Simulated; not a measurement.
Values are calculated unless marked as measured or tabulated.
Effect of the nuclear size on the astatine ion At33+, [Kr] 4d10 4f6. Code: a radial shooting solver on a logarithmic mesh with Libxc functionals. Model: Dirac Kohn-Sham, BLYP, spin-unpolarised, spherical densities, finite nucleus; open shells fill j = l - 1/2 first; Fermi nuclear charge, rms radius 5.5391 fm. The rms radius is varied about that value; shifts are against it.

rms radius (fm)  total energy shift (eV)  density at nucleus (e/bohr^3)  1s1/2 shift (meV)  2s1/2 shift (meV)  4s1/2 shift (meV)  4p1/2 shift (meV)  4f5/2 shift (meV)  5s1/2 (empty) shift (meV)  5p1/2 (empty) shift (meV)
4.7304                             -48.0                      3.771e+06             -19000              -2970               -198              -9.57               5.00                      -69.7                      -3.68
5.1237                             -25.1                      3.632e+06              -9950              -1560               -104              -5.03               2.62                      -36.5                      -1.93
5.5391                                 0                      3.501e+06              0.000              0.000              0.000              0.000              0.000                      0.000                      0.000
5.8382                              18.7                      3.415e+06               7420               1160               77.2               3.76              -1.96                       27.2                       1.45
6.4586                              59.3                      3.255e+06              23400               3670                244               11.9              -6.18                       86.0                       4.58

Slopes of the eigenvalues against <r^2> in GHz/fm^2, as finite differences over the two radii next to the reference (eigenvalue slopes, not the field-shift constants of lines): 1s1/2 536000, 2s1/2 84000, 4s1/2 5580, 4p1/2 271, 4f5/2 -141, 5s1/2 (empty) 1970, 5p1/2 (empty) 104.

Cost: 5 timed runs behind this took 0.1 to 0.11 s of wall time each (median 0.1 s), on one thread (processor not recorded).
